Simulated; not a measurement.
Reactions of C2H8N2OSi (`C=C[Si](N)(N)O`).

Isolated molecules relaxed with PBE0-D4/def2-TZVP; ΔE leaves out vibrations. CCSD(T)/CBS is the MP2 limit (def2-TZVPP, def2-QZVPP) plus CCSD(T) − MP2 in def2-TZVPP, frozen cores. This one scheme is used for every species, atoms too. Functionals use def2-TZVPP. No spin–orbit coupling; open shells (•) take unrestricted orbitals. Spin–orbit coupling would lower the free atoms: a little for C, O, Si. Bonds to Br are less sure, by a few kJ/mol each and by 10 to 20 or more in all where they break to atoms, as the def2 sets lack core-valence functions. Scalar relativity is left out up to krypton. Each species was taken in one conformer, which may not be the lowest.

```tsv
reaction	CCSD(T)/CBS(def2) (kJ/mol)
`C=C[Si](N)(N)O` + H–F → `N[Si](N)(O)F` + `C=C`	?
`C=C[Si](N)(N)O` + H–F → `C=C[Si](N)(O)F` + NH₃	?
`C=C[Si](N)(N)O` + NH₃ → `N[Si](N)(N)O` + `C=C`	-62
`C=C[Si](N)(N)O` + HCl → `C=C[Si](N)(N)Cl` + H₂O	-5
`C=C[Si](N)(N)O` + HBr → `C=C[Si](N)(N)Br` + H₂O	-3
`C=C[Si](N)(N)O` → 2 C• + 8 H• + 2 N• + O• + Si•	5507
`C=C[Si](N)(N)O` + `BN` → `BNC=C` + `N[SiH](N)O`	44
`C=C[Si](N)(N)O` + H₂O → `N[Si](N)(O)O` + `C=C`	-108
```

**Question.** Fill in the missing values. (Best estimate.)

**Answer.** Computed: `C=C[Si](N)(N)O` + H–F → `N[Si](N)(O)F` + `C=C`: -157.7 kJ/mol; `C=C[Si](N)(N)O` + H–F → `C=C[Si](N)(O)F` + NH₃: -90.5 kJ/mol.

Largest T1 diagnostic: 0.013, for `BNC=C`.

Wall-clock times of runs on species here (2 to 14 atoms): PBE0-D4/def2-TZVPP single point (16 runs), 0.15 to 6 s each on 2 to 4 threads, plus one NVIDIA H100 GPU for 3 of the runs; PBE0-D4/def2-TZVP relaxation (16 runs), 0.65 to 58 s each on 2 to 4 threads, plus one NVIDIA H100 GPU for 3 of the runs. They ran on various AMD EPYC and Arm Neoverse processors (where recorded). Some hosts and some GPUs were shared with other jobs. The program was a development build.
